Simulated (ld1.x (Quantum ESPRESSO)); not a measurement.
PW91 PAW dataset for platinum, scalar-relativistic all-electron reference.

The input file (ld1.x (Quantum ESPRESSO) 7.5):

```
&input
   title='Pt', zed=78., rel=1, dft='PW91', iswitch=3,
   config='[Xe] 4f14 5d9 6s1 6p0',
   nld=3, rlderiv=2.25, eminld=-6.0, emaxld=5.0, deld=0.02
 /
 &inputp
   pseudotype=3, lpaw=.true., tm=.true., lloc=-1, rcloc=2.00,
   nlcc=.true., new_core_ps=.true.,
   which_augfun='GAUSS', rmatch_augfun=1.10,
   file_pseudopw='Pt.UPF', file_wfcaegen='ae.wfc', file_wfcncgen='nc.wfc', file_beta='beta', file_chi='chi', file_wfcusgen='us.wfc'
 /
6
6S  1  0   1.00   0.00  1.40  1.95  0.0
6S  1  0   0.00   3.55  1.40  1.95  0.0
5P  2  1   6.00   0.00  1.85  2.05  0.0
6P  3  1   0.00   0.00  1.85  2.05  0.0
5D  3  2   9.00   0.00  1.55  1.85  0.0
5D  3  2   0.00   3.45  1.55  1.85  0.0
 &test
   configts(1)='5p6 5d9 6s1 6p0'
 /
```

Command:

```bash
ld1.x < Pt.in > Pt.out
```

Output (shortened: banner, matrices, multipoles, cross overlaps and the repeated all-electron block are left out):

```
[... start of the log left out ...]
     s(3D/3D) =  1.000000  <r> =   0.1704  <r2> =    0.0340  r(max) =   0.1396
     s(5S/5S) =  1.000000  <r> =   0.9521  <r2> =    1.0177  r(max) =   0.8657
     s(5P/5P) =  1.000000  <r> =   1.1044  <r2> =    1.3818  r(max) =   0.9810
     s(4D/4D) =  1.000000  <r> =   0.4682  <r2> =    0.2534  r(max) =   0.4193
     s(4F/4F) =  1.000000  <r> =   0.5161  <r2> =    0.3247  r(max) =   0.3842
     s(5D/5D) =  1.000000  <r> =   1.6991  <r2> =    3.5186  r(max) =   1.2596
     s(6S/6S) =  1.000000  <r> =   2.9298  <r2> =    9.9248  r(max) =   2.3828
     s(6P/6P) =  1.000000  <r> =   5.0050  <r2> =   29.9754  r(max) =   3.6906

     ------------------------ End of All-electron run ------------------------

     --------------------- Generating PAW atomic setup --------------------

      Generating local potential from pseudized AE potential:
      Matching radius rcloc =   2.0000

      Local pseudo, rcloc= 2.000 Estimated cut-off energy=     6.35 Ry

      Computing core charge for nlcc:

       r > 0.80 : true rho core
      Core charge pseudized with two Bessel functions
      Integrated core pseudo-charge :  27.38
      Wfc-us  6S rcutus= 1.951  Estimated cut-off energy=    31.42 Ry
      Wfc-us  6S rcutus= 1.951  Estimated cut-off energy=    16.06 Ry
      Wfc-us  5P rcutus= 2.051  Estimated cut-off energy=    21.01 Ry
      Wfc-us  6P rcutus= 2.051  Estimated cut-off energy=    39.16 Ry
      Wfc-us  5D rcutus= 1.856  Estimated cut-off energy=    33.55 Ry
           2        1278        1277   98.819126424468294

 %%%%%%%%%%%%%%%%%%%%%%%%%%%%%%%%%%%%%%%%%%%%%%%%%%%%%%%%%%%%%%%%%%%%%%%%%%%%%%
     Error in routine compute_chi (1):
     n is too large
 %%%%%%%%%%%%%%%%%%%%%%%%%%%%%%%%%%%%%%%%%%%%%%%%%%%%%%%%%%%%%%%%%%%%%%%%%%%%%%

     stopping ...
```

The run stopped because near the origin the numerical χ = (ε − T − V_loc)φ did not join its small-r series within 0.05 bohr.

The run took about 0.26 s on one core of a shared server CPU.
